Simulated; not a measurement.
Reactions of `CC#[C][GeH2][OH]`.

Isolated molecules relaxed with PBE0-D4/def2-TZVP; ΔE leaves out vibrations. CCSD(T)/CBS adds triple-zeta CCSD(T) − MP2 to the extrapolated MP2 energy (def2 sets, frozen cores). This one scheme is used for every species. DFT in def2-TZVPP. B3LYP here is the variant with VWN-RPA as its local correlation; programs differ in this. def2 core potentials past Kr. For Ge, I, Te outer-core shells are correlated without core-valence functions, which leaves a few kJ/mol of doubt a bond. Scalar relativity is left out up to krypton. One conformer a species, not always the lowest. Close contacts that the SMILES don't draw, and that count in the energies: O···B 1.68 Å in `BC(N)=O`.

```json
{"reaction": "`CC#[C][GeH2][OH]` + `N[SiH](O)O` → `[OH][GeH2][NH][SiH](O)O` + `C#CC`", "CCSD(T)/CBS(def2) (kJ/mol)": "-17"}
{"reaction": "`CC#[C][GeH2][OH]` + HI → `[OH][GeH2][I]` + `C#CC`", "CCSD(T)/CBS(def2) (kJ/mol)": "?"}
{"reaction": "`CC#[C][GeH2][OH]` + `BC(N)=O` → `N[C](=O)[GeH2][OH]` + `BC#CC`", "CCSD(T)/CBS(def2) (kJ/mol)": "-7"}
{"reaction": "`CC#[C][GeH2][OH]` + `C[SiH2]O` → `C[SiH](O)[GeH2][OH]` + `C#CC`", "CCSD(T)/CBS(def2) (kJ/mol)": "20"}
{"reaction": "`CC#[C][GeH2][OH]` + H₂Te → `[OH][GeH2][TeH]` + `C#CC`", "CCSD(T)/CBS(def2) (kJ/mol)": "?"}
{"reaction": "`CC#[C][GeH2][OH]` + H₂O → `CC#CO` + `[OH][GeH3]`", "CCSD(T)/CBS(def2) (kJ/mol)": "?"}
{"reaction": "`CC#[C][GeH2][OH]` + `S=C[SiH2]S` → `[OH][GeH2][SiH2]S` + `CC#CC=S`", "CCSD(T)/CBS(def2) (kJ/mol)": "14"}
{"reaction": "`CC#[C][GeH2][OH]` + `BCBCl` → `BCB(C)Cl` + `C#[C][GeH2][OH]`", "CCSD(T)/CBS(def2) (kJ/mol)": "-24"}
{"reaction": "`CC#[C][GeH2][OH]` + H–F → `[OH][GeH2][F]` + `C#CC`", "CCSD(T)/CBS(def2) (kJ/mol)": "-46"}
```

**Question.** Fill in the missing values. (Estimate.)

**Answer.** Computed: `CC#[C][GeH2][OH]` + HI → `[OH][GeH2][I]` + `C#CC`: -66.5 kJ/mol; `CC#[C][GeH2][OH]` + H₂Te → `[OH][GeH2][TeH]` + `C#CC`: -47.0 kJ/mol; `CC#[C][GeH2][OH]` + H₂O → `CC#CO` + `[OH][GeH3]`: +140.1 kJ/mol.

Largest T1 diagnostic: 0.016, for `BC(N)=O`.

Wall times of runs on species here (2 to 13 atoms): PBE0-D4/def2-TZVPP single point (24 runs), 0.15 to 12 s each on 2 to 4 threads, plus one NVIDIA H100 GPU for 2 of the runs; PBE0-D4/def2-TZVP vibrational analysis (19 runs), 0.8 s to 3.3 min each on 2 to 4 threads. They ran on various AMD EPYC, Arm Neoverse and Intel Xeon processors (where recorded). Some hosts and some GPUs were shared with other jobs. The program was a development build.
